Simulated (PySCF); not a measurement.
Computed with PySCF with PBE-D3(BJ)/def2-TZVP // BP86-D3(BJ)/def2-SVP. All species are isolated molecules in the gas phase. One relaxed conformer stands for a flexible species; it need not be the lowest. 

Reference species: [Mo(F)3(CH3)3] (neutral, multiplicity 1).

| Item | Value |
|---|---|
| LUMO | -4.38 eV |
| mean distance from the central atom to its bonded neighbours | 2.015 Å |
| HOMO | -7.17 eV |
| HOMO–LUMO gap | 2.79 eV |

After one change: the LUMO falls by 0.73 eV; the mean distance from the central atom to its bonded neighbours falls by 0.052 Å; the HOMO drops by 0.26 eV; the HOMO–LUMO gap drops by 0.46 eV.

Task: Name the change that produced these shifts. The new species is one of these.
A) [Mo(F)5(CH3)]
B) [Mo(CH3)6]
C) [Mo(F)4(CH3)2]
D) [Mo(F)6]

Result: C, [Mo(F)4(CH3)2]
